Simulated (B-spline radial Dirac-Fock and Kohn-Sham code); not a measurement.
**Core and valence levels of Bk¹¹⁺**

System: the Bk¹¹⁺ ion, configuration [Xe] 4f14 5d10 5f4 6s2 6p2; nuclear rms radius 5.8153 fm (A = 247).

Method: Dirac-Fock ΔSCF + Breit + QED. Computed with a radial finite-basis atomic code. Electron correlation is not included. Energies are counted from the vacuum level.

All terms are in eV, carry their sign (relaxation lowers the binding energy) and add up to the binding energy; ⟨r⟩ is the mean radius of the orbital in the initial state.

| subshell | −ε (Koopmans) | relaxation | Gaunt | retardation | self-energy | vacuum polarisation | binding energy | ⟨r⟩ (bohr) |
| --- | --- | --- | --- | --- | --- | --- | --- | --- |
| K (1s) | 132740.7 | -104.96 | -640.71 | 62.33 | -424.87 | 115.01 | 131747.5 | 0.013 |
| L1 (2s) | 25652.7 | -60.90 | -80.24 | 6.38 | -72.10 | 19.00 | 25464.8 | 0.052 |
| L2 (2p1/2) | 24763.7 | -67.16 | -134.63 | 12.26 | -8.29 | 2.71 | 24568.6 | 0.042 |
| L3 (2p3/2) | 19762.4 | -59.93 | -82.79 | 20.34 | -6.70 | -0.55 | 19632.8 | 0.053 |
| M1 (3s) | 6813.2 | -32.79 | -16.30 | 1.33 | -16.95 | 4.49 | 6753.0 | 0.136 |
| M2 (3p1/2) | 6407.8 | -34.55 | -27.14 | 1.98 | -2.39 | 0.71 | 6346.4 | 0.127 |
| M3 (3p3/2) | 5228.4 | -30.59 | -16.18 | 4.19 | -1.81 | -0.17 | 5183.9 | 0.147 |
| M4 (3d3/2) | 4598.6 | -34.50 | -12.09 | 1.21 | 1.04 | -0.20 | 4554.0 | 0.126 |
| M5 (3d5/2) | 4368.5 | -33.24 | -8.53 | 1.32 | 0.46 | -0.18 | 4328.4 | 0.132 |
| N1 (4s) | 1972.7 | -13.54 | -3.89 | 0.33 | -4.59 | 1.23 | 1952.3 | 0.293 |
| N2 (4p1/2) | 1785.6 | -13.78 | -6.56 | 0.46 | -0.55 | 0.18 | 1765.3 | 0.291 |
| N3 (4p3/2) | 1465.9 | -11.79 | -3.52 | 1.03 | -0.41 | -0.06 | 1451.1 | 0.327 |
| N4 (4d3/2) | 1170.1 | -12.17 | -2.10 | 0.18 | 0.33 | -0.07 | 1156.3 | 0.322 |
| N5 (4d5/2) | 1112.1 | -11.60 | -1.24 | 0.21 | 0.18 | -0.06 | 1099.6 | 0.333 |
| N6 (4f5/2) | 721.9 | -12.66 | -0.04 | -0.10 | 0.30 | -0.05 | 709.3 | 0.318 |
| N7 (4f7/2) | 706.3 | -12.35 | 0.35 | -0.09 | 0.24 | -0.05 | 694.4 | 0.323 |
| O1 (5s) | 603.0 | -3.97 | -0.94 | 0.07 | -1.19 | 0.32 | 597.3 | 0.602 |
| O2 (5p1/2) | 524.3 | -3.82 | -1.53 | 0.10 | -0.10 | 0.04 | 519.0 | 0.623 |
| O3 (5p3/2) | 443.1 | -3.00 | -0.76 | 0.25 | -0.07 | -0.02 | 439.5 | 0.695 |
| O4 (5d3/2) | 323.6 | -2.57 | -0.32 | 0.02 | 0.10 | -0.02 | 320.8 | 0.755 |
| O5 (5d5/2) | 311.0 | -2.36 | -0.14 | 0.03 | 0.07 | -0.02 | 308.6 | 0.779 |
| O6,7 (5f) | 181.1 | -1.38 | 0.13 | -0.02 | 0.06 | -0.01 | 179.9 | 0.965 |
| P1 (6s) | 221.2 | -0.58 | -0.25 | 0.02 | -0.32 | 0.09 | 220.1 | 1.205 |
| P2,3 (6p) | 181.7 | -0.38 | -0.26 | 0.05 | -0.02 | 0.00 | 181.1 | 1.414 |

For the deepest level, K (1s), the Breit terms make up -0.439 % of the binding energy, QED -0.235 % and orbital relaxation -0.080 %.

Spin-orbit splittings: 2p 4935.8 eV, 3p 1162.5 eV, 3d 225.7 eV, 4p 314.2 eV, 4d 56.69 eV, 4f 14.92 eV, 5p 79.47 eV, 5d 12.29 eV.

Going to the tabulated ground configuration of the next ion removes an electron from O6,7 (5f), computed at 179.9 eV. NIST lists 195 ± 10 eV as the ionisation energy of this species (theoretical), +15.14 eV from the computed value. Where a p, d or f shell is open in either ion the computed value averages over both j values and all terms, while the table refers to the lowest levels; that difference holds spin-orbit splitting (largest in heavy or highly charged ions), term energies where several electrons share open shells, and correlation, and it can reach 10 % or more.
